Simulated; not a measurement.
Computed with an electronic-structure code on PBE0-D4/def2-TZVP structures; ΔE is electronic, products minus reactants. CBS: MP2 limit from def2 TZ/QZ plus the TZ coupled-cluster correction, frozen cores. This one scheme is used for every species. Functionals use def2-TZVPP. HSE06 is defined as in plane-wave codes. One conformer a species, not always the lowest.

Reaction (cleavage of the Al–Si bond): `C[SiH]([AlH2])CF` + `[OH][AlH2]` → `[AlH2][O][AlH2]` + `C[SiH2]CF`

```tsv
level	ΔE (kJ/mol)	difference from CCSD(T)/CBS
revPBE-D4	-143.5	25.3
r2SCANh-D4	-167.4	1.4
r2SCAN0-D4	-168.4	0.4
HSE06-D4	-150.7	18.1
ωB97M-V	-173.8	-5.0
PBE-QIDH	-166.1	2.7
revPBE	-144.8	24.0
HSE06	-152.5	16.3
MP2/def2-SVP	-186.7	-17.9
HF/def2-TZVPP	-192.2	-23.4
CCSD(T)/def2-TZVPP	-170.1	-1.3
HF/def2-QZVPP	-194.4	-25.6
MP2/def2-QZVPP	-179.2	-10.4
SCS-MP2/def2-QZVPP	-182.2	-13.4
MP2/CBS(def2)	-177.9	-9.1
CCSD/CBS(def2)	-172.0	-3.2
CCSD(T)/CBS	-168.8	0
```

Largest T1 diagnostic among the species: 0.013.

From BLYP to BHLYP (50 % exact exchange), in def2-TZVPP and without D4, ΔE moves by −13.6 kJ/mol. At CCSD(T), def2-SVP lies −9.2 kJ/mol from the extrapolated value and def2-TZVPP −1.3 kJ/mol.

CCSD(T)/CBS has its own doubt, a few kJ/mol and more with outer-core shells, so smaller differences from it don't rank the levels.

Wall times of runs on species here (5 to 13 atoms): revPBE-D4/def2-TZVPP single point (4 runs), 0.5 to 2.7 s each; PBE0-D4/def2-TZVP vibrational analysis (4 runs), 22 s to 3.1 min each. They ran on 2 to 4 threads of Arm Neoverse V1 or Arm Neoverse V2 (where recorded). Some hosts were shared with other jobs. The program was a development build.
